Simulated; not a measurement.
Values are calculated unless marked as measured or tabulated.
Ga IV, configuration [Ar] 3d9 4d1 (not the ground configuration).

Level of theory: Dirac Kohn-Sham, BLYP, spin-unpolarised, spherical densities, point nucleus; open shells fill j = l - 1/2 first (a radial shooting solver on a logarithmic mesh with Libxc functionals).

Energy parts (hartree):
part                       energy
total                 -1940.73793
kinetic                1979.51319
electron-nucleus      -4634.54923
Hartree                 788.80081
exchange-correlation    -74.50271

Orbitals (lengths in bohr, moments of r in powers of bohr):
\begin{tabular}{lrrrrr}
orbital & occ. & eigenvalue (hartree) & <r^4> & <1/r> & small-component weight \\ \hline
1s1/2 & 2 & -377.7503 & 0.00002598 & 31.30 & 1.26e-02 \\
2s1/2 & 2 & -48.18799 & 0.005432 & 6.884 & 2.41e-03 \\
2p1/2 & 2 & -42.87456 & 0.003841 & 6.845 & 2.40e-03 \\
2p3/2 & 4 & -41.85733 & 0.004085 & 6.670 & 2.36e-03 \\
3s1/2 & 2 & -7.18355 & 0.3755 & 2.208 & 5.53e-04 \\
3p1/2 & 2 & -5.46019 & 0.4640 & 2.083 & 5.05e-04 \\
3p3/2 & 4 & -5.32378 & 0.4928 & 2.042 & 4.93e-04 \\
3d3/2 & 4 & -2.41678 & 1.123 & 1.736 & 3.75e-04 \\
3d5/2 & 5 & -2.39816 & 1.149 & 1.725 & 3.71e-04 \\
4d3/2 & 1 & -0.68821 & 161.5 & 0.4371 & 4.30e-05 \\
4d5/2 & 0 & -0.68677 & 162.9 & 0.4363 & 4.30e-05 \\
\end{tabular}

The highest occupied level is 4d3/2 at -18.727 eV. The density falls to 0.001 e/bohr^3 at r = 3.98 bohr. Summed over all electrons, <r^2> = 21.10 bohr^2, which gives a Langevin (diamagnetic) susceptibility term of -16.7 x 10^-6 cm^3/mol.

Timing: the run behind this took 0.11 s of wall time on one thread (processor not recorded).
